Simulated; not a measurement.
Gas-phase electronic energies from the program, PBE0-D4/def2-TZVP geometries. CBS: MP2 limit from def2 TZ/QZ plus the TZ coupled-cluster correction, frozen cores. Functionals use def2-TZVPP. B3LYP here is the variant with VWN-RPA as its local correlation; programs differ in this. HSE06 is defined as in plane-wave codes. For Ge outer-core shells are correlated without core-valence functions, which leaves a few kJ/mol of doubt a bond. Scalar relativity is left out up to krypton. Each species was taken in one conformer, which may not be the lowest.

Consider the ligand exchange at the Si–S bond: `OCS[SiH3]` + `[OH][GeH]` → `[SiH3][O][GeH]` + `OCS`.

| level | ΔE (kJ/mol) | difference from CCSD(T)/CBS |
| --- | --- | --- |
| LDA (SPW92) | -13.0 | 17.5 |
| PBE-D4 | -11.1 | 19.4 |
| revPBE-D4 | -9.5 | 21.0 |
| BLYP-D4 | -26.4 | 4.1 |
| r2SCAN-D4 | -21.5 | 9.0 |
| PBE0-D4 | -18.6 | 11.9 |
| B3LYP-D4 | -31.9 | -1.4 |
| r2SCANh-D4 | -23.4 | 7.1 |
| r2SCAN0-D4 | -26.2 | 4.3 |
| HSE06-D4 | -18.4 | 12.1 |
| CAM-B3LYP-D4 | -38.5 | -8.0 |
| ωB97X-V | -30.6 | -0.1 |
| ωB97M-V | -30.2 | 0.3 |
| B2PLYP | -34.9 | -4.4 |
| PBE-QIDH | -27.3 | 3.2 |
| PBE | -13.0 | 17.5 |
| revPBE | -13.4 | 17.1 |
| BLYP | -30.3 | 0.2 |
| r2SCAN | -22.0 | 8.5 |
| PBE0 | -20.3 | 10.2 |
| B3LYP | -34.9 | -4.4 |
| r2SCAN0 | -26.8 | 3.7 |
| HSE06 | -20.0 | 10.5 |
| BHLYP | -43.9 | -13.4 |
| CAM-B3LYP | -40.1 | -9.6 |
| LC-ωPBE | -27.9 | 2.6 |
| RPA@PBE/def2-TZVPP | -35.9 | -5.4 |
| HF/def2-SVP | -52.4 | -21.9 |
| MP2/def2-SVP | -32.2 | -1.7 |
| CCSD(T)/def2-SVP | -32.7 | -2.2 |
| HF/def2-TZVPP | -57.1 | -26.6 |
| MP2/def2-TZVPP | -31.5 | -1.0 |
| SCS-MP2/def2-TZVPP | -38.6 | -8.1 |
| CCSD/def2-TZVPP | -38.3 | -7.8 |
| CCSD(T)/def2-TZVPP | -33.2 | -2.7 |
| HF/def2-QZVPP | -59.1 | -28.6 |
| MP2/def2-QZVPP | -30.6 | -0.1 |
| HF/CBS(def2) | -59.3 | -28.8 |
| MP2/CBS(def2) | -28.7 | 1.8 |
| CCSD/CBS(def2) | -35.5 | -5.0 |
| CCSD(T)/CBS | -30.5 | 0 |

Largest T1 diagnostic among the species: 0.016.

In def2-TZVPP, CCSD(T) changes the Hartree–Fock value by +23.8 kJ/mol (the triples alone add +5.1 kJ/mol) and MP2 changes it by +25.6 kJ/mol. From BLYP to BHLYP (50 % exact exchange), in def2-TZVPP and without D4, ΔE moves by −13.6 kJ/mol. Leaving LDA and LC-ωPBE aside and taking each functional with its dispersion term where it has one, the values, not all of them listed here, spread over 32.4 kJ/mol, from BHLYP-D4 to revPBE-D4.

CCSD(T)/CBS has its own doubt, a few kJ/mol and more with outer-core shells, so smaller differences from it don't rank the levels.

Wall-clock times of runs on species here (4 to 10 atoms): LC-wPBE/def2-TZVPP single point (3 runs), 0.96 to 3.7 s each; PBE0-D4/def2-TZVPP single point (4 runs), 1.1 to 4.3 s each; CAM-B3LYP-D4/def2-TZVPP single point (4 runs), 1.2 to 4.6 s each; r2SCAN0-D4/def2-TZVPP single point (4 runs), 1.6 to 7 s each; wB97M-V/def2-TZVPP single point (4 runs), 3.1 to 17 s each; PBE0-D4/def2-TZVP vibrational analysis (4 runs), 14 s to 3 min each. They ran on 2 threads of various AMD EPYC, Arm Neoverse and Intel Xeon processors (where recorded). Some hosts were shared, and the program was a development build.
